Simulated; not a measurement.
Values are calculated unless marked as measured or tabulated.
Rf2+, configuration [Rn] 5f14 7s2 (the NIST ground configuration). Code: a radial shooting solver on a logarithmic mesh with Libxc functionals. Model: non-relativistic Kohn-Sham, PBE, spin-polarised, spherical densities, point nucleus; relativity is left out, which matters for an element this heavy.

Unscreened Slater integrals over Kohn-Sham orbitals (eV). They are taken over the spin-up orbitals.

integral     value
F0(7s,7s)   7.3785
F0(7s,6p)   9.0054
G1(7s,6p)  0.68384
F0(7s,5f)   9.4814
G3(7s,5f)  0.36762
F0(7s,6s)   9.1152
G0(7s,6s)  0.41659
F0(6p,6p)   15.918
F2(6p,6p)   8.7637
F0(6p,5f)   18.893
F2(6p,5f)   7.1792
G2(6p,5f)   3.3843
G4(6p,5f)   2.6806
F0(6p,6s)   16.689
G1(6p,6s)   11.576
F0(5f,5f)   28.066
F2(5f,5f)   14.145
F4(5f,5f)   9.3381
F6(5f,5f)   6.8996
F0(5f,6s)   20.449
G3(5f,6s)   3.8327
F0(6s,6s)   17.619

Timing: the calculation behind this needed 0.39 s of wall time on one thread (processor not recorded).
